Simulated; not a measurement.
Values are calculated unless marked as measured or tabulated.
Species: Md25+. Configuration: [Xe] 4f14 5d8. Level of theory: scalar-relativistic Kohn-Sham, PBE, spin-polarised, spherical densities, finite nucleus; open shells are filled with parallel spins first (spin-orbit coupling, left out, can overturn this in heavy ions); Fermi nuclear charge, rms radius 5.89 fm (estimated from 0.836 A^(1/3) + 0.57 fm) (a radial shooting solver on a logarithmic mesh with Libxc functionals). Some entries of the table are withheld. Estimate them.

orbital,occ.,eigenvalue (eV),r(max) (bohr),<1/r> (bohr^-1)
1s up,1,-146856.4,0.006776,146.7
1s down,1,-146856.4,0.006776,146.7
2s up,1,-29017.20,0.04154,34.66
2s down,1,-29016.53,0.04154,34.66
2p up,3,-23344.68,0.03660,27.27
2p down,3,-23344.08,0.03660,27.27
3s up,1,-8014.615,0.1184,12.64
3s down,1,-8014.314,0.1184,12.64
3p up,3,-6472.058,0.1237,10.61
3p down,3,-6471.734,0.1237,10.61
3d up,5,-5322.971,0.1016,9.717
3d down,5,-5322.450,0.1016,9.717
4s up,1,-2605.753,0.2622,5.563
4s down,1,-2605.146,0.2622,5.562
4p up,3,-2101.543,0.2847,4.763
4p down,3,-2100.997,0.2848,4.763
4d up,5,-1662.409,0.2868,4.301
4d down,5,-1661.757,0.2868,4.301
4f up,7,-1223.656,0.2440,3.971
4f down,7,-1222.981,0.2441,3.972
5s up,1,-1057.004,0.5262,2.659
5s down,1,-1054.405,0.5257,2.663
5p up,3,-884.6976,0.5841,(1)
5p down,3,-881.7203,0.5836,(2)
5d up,5,(3),0.6344,2.041
5d down,3,(4),0.6341,2.041

Answer. 
(1) 5p up <1/r> (bohr^-1): 2.306
(2) 5p down <1/r> (bohr^-1): 2.308
(3) 5d up eigenvalue (eV): -719.9669
(4) 5d down eigenvalue (eV): -716.9177

The calculation behind this needed 0.26 s of wall time on one thread (processor not recorded).
